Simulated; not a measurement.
Fl I, 114 electrons, occupied as [Rn] 5f14 6d10 7s2 7p2 (a chosen configuration; the ground configuration is not known). Method: scalar-relativistic Kohn-Sham, BLYP, spin-polarised, spherical densities, point nucleus; open shells are filled with parallel spins first (spin-orbit coupling, left out, can overturn this in heavy ions); computed with a radial shooting solver on a logarithmic mesh with Libxc functionals.

Normalised radial functions P(r) = r R(r), r in bohr:

```
   r/bohr * 6d up, o 7p up (the largest magnitude, 0.895, reaches the edge; | marks zero, & curves that meet)
0.0006111                             &
0.0008416                             &
 0.001168                             &
 0.001609                             &
 0.002233                             &
 0.003076                             &
  0.00427                             &
  0.00588                             *o
 0.008162                             *o
  0.01124                             *o
   0.0156                             |*o
  0.02149                             | &
  0.02983                             | o*
  0.04141                             o    *
  0.05703                            o|      *
  0.07917                          o  |     *
    0.109                            o|*
   0.1513                      *      | o
   0.2084                    *        |  o
   0.2893                            &|
   0.3984                        o    |           *
   0.5531                            o|          *
   0.7617                      *      |     o
    1.057    *                        |     o
    1.456  *                       o  |
    2.021           *   o             |
    2.806           o         *       |
    3.864              o           *  |
    5.364                    o       *|
    7.387                         o   *
    10.26                            o*
```

6d up: eigenvalue -16.837 eV, 3 radial nodes at r = 0.116, 0.293, 0.682 bohr, <r> = 1.55 bohr, 90 % of the charge inside 2.32 bohr. 7p up: eigenvalue -3.430 eV, 5 radial nodes at r = 0.0442, 0.125, 0.277, 0.579, 1.33 bohr, <r> = 3.58 bohr, 90 % of the charge inside 5.44 bohr.

The calculation behind this needed 0.47 s (wall time) on one thread of AMD EPYC 7R43. The host was shared with other jobs.
